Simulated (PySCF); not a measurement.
Level of theory: B3LYP-D3(BJ)/def2-TZVP // PBE-D3(BJ)/def2-SVP run with PySCF. All species are isolated molecules in the gas phase. B3LYP has the VWN-RPA correlation part, as in Gaussian. 

Reference species: [Ti(Br)4] (neutral, multiplicity 1).

```yaml
HOMO–LUMO gap: 4.51 eV
LUMO: -3.99 eV
mean_distance_from_the_central_atom_to_its_bonded_neighbours: 2.328 Å
charge on the central atom (Mulliken): 0.95 e
```

After one change: the HOMO–LUMO gap increases by 0.88 eV; the LUMO increases by 1.63 eV; the mean distance from the central atom to its bonded neighbours drops by 0.195 Å; the charge on the central atom (Mulliken) goes up by 0.16 e.

Q: Name the change that produced these shifts. The new species is one of these.
(A) [Ti(CH3)(Br)3]
(B) [Ti(CH3)2(Br)2]
(C) [Ti(CH3)3(Br)]
(D) [Ti(CH3)4]

A: C, [Ti(CH3)3(Br)]
